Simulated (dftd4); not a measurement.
CH3BO, charge +1, doublet, at a GFN2-xTB geometry (a state made from the parent by changing its charge; the spin is typed, not shown lowest); D4 for hf (dftd4 4.2.0).

Input for dftd4:
```
$ dftd4 mol.xyz --func hf --charge 1 --json dftd4.json --noedisp --grad

# file mol.xyz
6

B     -1.21961572    -0.11677720    -0.41183083
H     -1.80459620    -0.74642387     0.41794862
H     -1.50198454     0.91246040    -0.94860716
H     -1.63352169    -0.78347058    -1.31279656
O      1.23323874     0.14363075     0.44744548
C      0.19537852     0.00871234     0.05384089
```

The log (banner, timings and long lists left out):

```
                    ____  _____ _____     ____  _  _
      -------------|  _ \|  ___|_   _|---|  _ \| || |------------
     |             | | | | |_    | | ___ | | | | || |_           |
     |             | |_| |  _|   | ||___|| |_| |__   _|          |
     |             |____/|_|     |_|     |____/   |_|            |
     |             ===================================           |
     |            E. Caldeweyher, S. Ehlert & S. Grimme          |
     |          Mulliken Center for Theoretical Chemistry        |
     |                    University of Bonn                     |
      -----------------------------------------------------------

Rational (Becke-Johnson) damping: hf-D4-ATM
---------------------
  s6         1.0000
  s8         1.6168
  s9         1.0000
  a1         0.4496
  a2         3.3574
 alp        16.0000
--------------------

Dispersion energy:      -7.2279795860403E-03 Eh

Gradient norm:           8.8352646532317E-04 Eh/a0
--------------------------------------------------
     #    Z           dE/dx      dE/dy      dE/dz
--------------------------------------------------
     1    5 B    -4.971E-04 -6.633E-05 -1.906E-04
     2    1 H    -1.305E-04 -3.864E-05  1.521E-05
     3    1 H    -1.145E-04  4.896E-05 -5.695E-05
     4    1 H    -1.062E-04 -3.912E-05 -7.099E-05
     5    8 O     5.364E-04  5.235E-05  1.823E-04
     6    6 C     3.119E-04  4.277E-05  1.210E-04
--------------------------------------------------

Virial:
--------------------------------------------------
      component           x          y          z
--------------------------------------------------
          x       3.609E-03  4.042E-04  1.238E-03
          y       4.042E-04  2.264E-04  7.899E-05
          z       1.238E-03  7.899E-05  6.050E-04
--------------------------------------------------

[Info] Dispersion results written to 'dftd4.txt'
[Info] JSON dump of results written to 'dftd4.json'
```
